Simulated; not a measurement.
`CCC(C)CC(C)C` + `[OH][InH][OH]` → `C[CH2][In]([OH])[OH]` + `CCCC(C)C`  (formal exchange of groups at a C–C bond)

Gas-phase electronic energies from the program, PBE0-D4/def2-TZVP geometries. CCSD(T)/CBS adds triple-zeta CCSD(T) − MP2 to the extrapolated MP2 energy (def2 sets, frozen cores). DFT in def2-TZVPP. def2 core potentials past Kr. For In outer-core shells are correlated without core-valence functions, which leaves a few kJ/mol of doubt a bond. One conformer a species, not always the lowest.

| species | PBE0 energy (Eh) |
| --- | --- |
| `CCC(C)CC(C)C` | -315.42319 |
| `[OH][InH][OH]` | -342.31656 |
| `C[CH2][In]([OH])[OH]` | -420.87911 |
| `CCCC(C)C` | -236.86628 |

**Question.** Work out ΔE.

**Answer.** ΔE = (-420.87911) + (-236.86628) − (-315.42319) − (-342.31656) = -0.00564 Eh = -14.8 kJ/mol. CCSD(T)/CBS gives -13.3 kJ/mol.

Largest T1 diagnostic among the species: 0.017.

From PBE to PBE0 (25 % exact exchange), in def2-TZVPP and without D4, ΔE moves by +5.4 kJ/mol. The D4 term adds +8.6 kJ/mol with B3LYP and +5.2 kJ/mol with PBE0; it sums over pairs of atoms, weighted by their polarisabilities, and B3LYP, whose exchange is more repulsive, gets the larger term.

B3LYP here is the variant with VWN-RPA as its local correlation; programs differ in this.

Wall-clock times of runs on species here (6 to 26 atoms): PBE0-D4/def2-TZVPP single point (4 runs), 1.6 to 12 s each on 2 to 6 threads, plus one NVIDIA H100 GPU for 2 of the runs; PBE0-D4/def2-TZVP vibrational analysis (2 runs), 1.7 to 3.6 min each on 2 to 4 threads. They ran on AMD EPYC 7R13 or Arm Neoverse V1 (where recorded). Some hosts and some GPUs were shared with other jobs. The program was a development build.
